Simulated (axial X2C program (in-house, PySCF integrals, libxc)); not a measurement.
BkCN⁺: the levels of the configuration f9 s0

Computed with an axial X2C code built on PySCF integrals: two-component X2C with atomic mean-field Coulomb and Gaunt terms, basis Bk dyall-v3z, C dyall-v3z, N dyall-v3z (cores contracted in-house). Orbitals come from Hartree–Fock averaged over the configuration Bk f9 s0; CI then distributes these electrons over the f, s shells of Bk.

Bk–C–N held linear, bonds 2.401 and 1.160 Å (the second held) (near the minimum of the configuration average).

Active spinors (ω > 0):

```tsv
shell	ω	ε (eV)	character
f	5/2	-10.92	100% Bk f
f	3/2	-10.80	100% Bk f
f	1/2	-10.71	99% Bk f
f	7/2	-9.55	100% Bk f
f	5/2	-9.45	100% Bk f
f	3/2	-9.38	100% Bk f
f	1/2	-9.30	98% Bk f
s	1/2	-5.50	73% Bk s, 14% Bk p, 9% Bk d
```

Lowest levels of this model:

| Ω | energy (cm⁻¹) | g∥ | configuration |
| --- | --- | --- | --- |
| 15/2 | 0 | 19.57 | 100% f9 |
| 13/2 | 379 | 16.86 | 100% f9 |
| 11/2 | 728 | 14.19 | 100% f9 |
| 9/2 | 1013 | 11.57 | 100% f9 |
| 7/2 | 1220 | 8.99 | 100% f9 |
| 5/2 | 1353 | 6.43 | 100% f9 |
| 3/2 | 1428 | 3.87 | 100% f9 |
| 1/2 | 1461 | 1.29 | 100% f9 |
| 13/2 | 6116 | 16.52 | 100% f9 |
| 11/2 | 6450 | 13.70 | 100% f9 |
| 9/2 | 6713 | 11.11 | 100% f9 |
| 7/2 | 6928 | 8.66 | 100% f9 |
| 5/2 | 7092 | 6.27 | 100% f9 |
| 3/2 | 7195 | 3.84 | 100% f9 |
| 1/2 | 7241 | 1.29 | 100% f9 |
| 11/2 | 7931 | 14.23 | 100% f9 |
| 9/2 | 8011 | 11.51 | 100% f9 |
| 7/2 | 8139 | 8.85 | 100% f9 |
| 5/2 | 8287 | 6.24 | 100% f9 |
| 3/2 | 8438 | 3.74 | 100% f9 |
| 1/2 | 8540 | 1.26 | 100% f9 |
| 1/2 | 9125 | 1.16 | 100% f9 |
| 3/2 | 9205 | 3.61 | 100% f9 |
| 5/2 | 9337 | 6.22 | 100% f9 |
| 7/2 | 9475 | 8.88 | 100% f9 |
| 9/2 | 9506 | 11.69 | 100% f9 |
| 11/2 | 10851 | 14.98 | 100% f9 |
| 15/2 | 16780 | 16.51 | 100% f9 |
| 13/2 | 17113 | 14.35 | 100% f9 |

g∥ is the magnitude of 2⟨Lz + ge Sz⟩ for the +Ω component.

**Question.** From Ω and g∥ of the lowest level, whose 2⟨Lz + ge Sz⟩ is positive, find ⟨Sz⟩ and ⟨Lz⟩ (ge = 2.0023).

**Answer.** Ω = ⟨Lz⟩ + ⟨Sz⟩ = 15/2 and ⟨Lz⟩ + ge⟨Sz⟩ = 9.785, so ⟨Sz⟩ = 2.28 and ⟨Lz⟩ = 5.22.

Occupations of the active spinors in the lowest level by ω, shell by shell in order of energy: -7/2: 0.00; -5/2: 0.96 0.03; -3/2: 0.91 0.09; -1/2: 0.82 0.18 0.00; 1/2: 0.67 0.33 0.00; 3/2: 1.00 1.00; 5/2: 1.00 1.00; 7/2: 1.00. The leading determinant has weight 0.50 among 208.

This point took 8.6 s on 1 thread of Arm Neoverse N1, on a shared host.

Dynamic correlation is missing, so gaps between terms are too wide and other configurations may lie lower; the lowest level listed is that of this model, not necessarily the ground state. At most 4 roots were kept for each Ω > 0 (twice that for Ω = 0) within 2.2 eV of the lowest, so higher up levels can be missing between those listed; levels with Ω > 0 are doubly degenerate and listed once, Ω = 0 levels singly. States that fill the shells left empty in the average are placed too high. The molecule was held linear; bending was not examined.
